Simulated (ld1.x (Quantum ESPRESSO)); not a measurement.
**Pseudopotential generation for O: ultrasoft, PBEsol, scalar-relativistic.**

oxygen (O), ultrasoft, made with ld1.x (Quantum ESPRESSO) 7.5 (PBEsol, scalar-relativistic). Core [He], reference 2s2 2p4. Waves: 2s (bound): rcut 0.60, rcutus 0.65 bohr; 2s channel at -0.1 Ry: rcut 0.60, rcutus 0.65 bohr; 2p (bound): rcut 1.60, rcutus 2.15 bohr; 2p channel at 0.75 Ry: rcut 1.60, rcutus 2.15 bohr; 3d channel at -0.1 Ry: rcut 1.45, rcutus 1.65 bohr. Local part: all-electron potential smoothed inside 1.92 bohr (lloc = -1). Core correction: none. Augmentation charge: built from norm-conserving waves at rcut, not smoothed further.

All-electron outer shells of the reference configuration (PBEsol, scalar-relativistic, ld1.x):

```json
{"shell": "1s", "level (eV)": "-512.77", "outermost node (bohr)": "–", "outermost maximum (bohr)": "0.13"}
{"shell": "2s", "level (eV)": "-23.81", "outermost node (bohr)": "0.28", "outermost maximum (bohr)": "0.87"}
{"shell": "2p", "level (eV)": "-8.97", "outermost node (bohr)": "–", "outermost maximum (bohr)": "0.82"}
```

Task: What does a ghost test show?

Result: Ghost state, extra bound levels that the all-electron valence spectrum of the same l lacks: s at -20.3 eV (other channels not judged). A true bound ghost makes a file unfit for plane-wave use. The logarithmic derivative shows an extra or strongly shifted pseudo pole above the reference energy (p near 1.04 Ry).

Task: Is the overlap operator S = 1 + Σ q|β⟩⟨β| positive definite (Bessel basis up to 400 Ry)?

Result: Yes: its lowest eigenvalue is 0.20 (s channel).

Test run stopped at test 5 of 7 (negative rho), 4 before it not solved. Not counted: 2s2 2p3 (solver errors, printed error -256 eV); 2s1 2p4 (solver errors, printed error -255 eV); 2s2 2p2 (solver errors, printed error -154 eV); 1 more.

The calculation behind this took 3.9 s on one thread (processor not recorded).
